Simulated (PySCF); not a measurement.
Isomers of C2H8B2. All species are isolated molecules in the gas phase. One relaxed conformer stands for each flexible species; it need not be the lowest. Strings in code marks are SMILES.

The HOMO from two functionals at the same geometries (B3LYP-D3(BJ)/def2-TZVP), both in PySCF: PBE-D3(BJ)/def2-TZVP and ωB97X-D3(BJ)/def2-TZVP. 

```tsv
species	ωB97X-D3(BJ)/def2-TZVP (eV)
`BB(C)C`	-10.17
`B(C)BC` (C–B–B–C torsion 90°)	-10.06
`BCCB`	-11.18
`BCBC`	-11.27
`BBCC`	-10.51
`BC(B)C`	-11.14
```

Problem. What does PBE-D3(BJ)/def2-TZVP give for each?

Solution. 
- `BB(C)C`: -6.35
- `B(C)BC` (C–B–B–C torsion 90°): -6.21
- `BCCB`: -7.32
- `BCBC`: -7.36
- `BBCC`: -6.65
- `BC(B)C`: -7.36
Over these rows, drawn at random from the members with no instability flagged (it was tested for open shells, ions and some series alone), PBE minus ωB97X-D3(BJ): mean +3.85 eV, from +3.78 eV to +3.90 eV.
